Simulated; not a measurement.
Coupled-cluster run, CH3GeNS (`N#[C][GeH2][SH]`).

```yaml
crystal:
  periodic: [false, false, false]
  atoms:
    - {symbol: N, position_ang: [1.848243, -1.781885, 0.779716]}
    - {symbol: C, position_ang: [1.091669, -0.927186, 0.626826]}
    - {symbol: Ge, position_ang: [-0.165719, 0.506059, 0.336312]}
    - {symbol: S, position_ang: [-1.674479, -0.135767, -1.138605]}
    - {symbol: H, position_ang: [0.655614, 1.702119, -0.147574]}
    - {symbol: H, position_ang: [-0.895171, 0.755351, 1.654180]}
    - {symbol: H, position_ang: [-0.798959, -0.186689, -2.156555]}
basis:
  gaussian: {orbitals: def2-SVP}
correlation: {method: ccsd_t}
```

```sh
$ dft run in.yaml --threads 2 --pin off --events-out ev --progress --plain --max-ram 4352MiB
```

The program prints (abridged):

```
Functional definition: HF
919 factors; integrals over basis functions are off by at most 1.5e-3 eV
mean field evaluation 1: about -69835.4711 eV, gradient 3.1e1 eV
mean field evaluation 2: about -69835.5390 eV, gradient 3.1e1 eV
mean field evaluation 4: about -69838.4090 eV, gradient 3.5e0 eV
mean field evaluation 8: about -69838.4699 eV, gradient 1.4e-1 eV
mean field evaluation 16: about -69838.3952 eV, gradient 1.3e0 eV
mean field -69838.46995646 eV, -2566.5164326848 hartree, gradient 9.1e-6 eV, S^2 0.000000; 0 other end points of the search recorded, 0 dependent functions left out
16 core orbitals not correlated: weight in the atoms' cores, before any rotation towards them, 1.000 or more for the frozen orbitals, at most 0.000 for the correlated occupied ones
reference -69838.46995646 eV, -2566.5164326848 hartree; 16, 16 occupied and 61, 61 virtual orbitals, 919 factors
second order -17.30719629 eV of doubles, -0.00000000 eV of singles
cycle   1  -17.24690442 eV  change    6.0e-2 eV  update   1.1e-1
cycle   2  -17.86276771 eV  change   -6.2e-1 eV  update   3.3e-2
cycle   3  -17.96417340 eV  change   -1.0e-1 eV  update   1.5e-2
cycle   4  -17.96730888 eV  change   -3.1e-3 eV  update   3.9e-3
cycle   5  -17.97114665 eV  change   -3.8e-3 eV  update   1.6e-3
cycle   6  -17.97137757 eV  change   -2.3e-4 eV  update   4.0e-4
cycle   7  -17.97150951 eV  change   -1.3e-4 eV  update   1.2e-4
cycle   8  -17.97160149 eV  change   -9.2e-5 eV  update   3.4e-5
cycle   9  -17.97160798 eV  change   -6.5e-6 eV  update   1.1e-5
perturbative correction -0.64493214 eV, -0.0237008191 hartree
Total energy: -69857.08649659 eV, -2567.2005779156 hartree
```

Run time 2.6 s (2 threads of an Intel Xeon 6975P-C on a shared host); peak host memory 0.37 GiB.

Correlation energy per correlated electron: -0.582 eV. T1 diagnostic: 0.0114.
